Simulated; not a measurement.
Basis-set extrapolation for C8H18O3S, SMILES `CCCCOS(=O)OCCCC` (PBE0-D4/def2-TZVP geometry, frozen core, the Gaussian-basis code of the program). Multiplicity 1, RHF reference.

```csv
,def2-TZVPP,def2-QZVPP
HF,-935.733922,-935.772054
MP2 correlation,-2.292264,-2.453896
CCSD(T) correlation,-2.481158,not run
```

Energies in hartree. Use E(X) = E(∞) + A·exp(−7.88·√X) for Hartree–Fock and E(X) = E(∞) + B·X^(−2.97) for correlation, with X = 3 and 4, and add CCSD(T) minus MP2 of the smaller set to the MP2 limit.

Question: What is the CCSD(T) energy at the basis-set limit?

Answer: HF limit: -935.772054 + (-0.038132) × 0.13774 = -935.77731. MP2 limit: -2.453896 + (-0.161632) × 0.74074 = -2.57362. Higher-order term: -2.481158 − (-2.292264) = -0.18889. Total: -938.53982 hartree, 852.6 kJ/mol below CCSD(T)/def2-TZVPP.

Wall-clock times of runs on this molecule (30 atoms): PBE0-D4/def2-TZVPP single point, 3 s; CCSD(T)/def2-TZVPP single point, 1.9 min. They ran on one NVIDIA H100 GPU, with 11 threads of AMD EPYC 7R13. The hosts were shared, and the program was a development build.
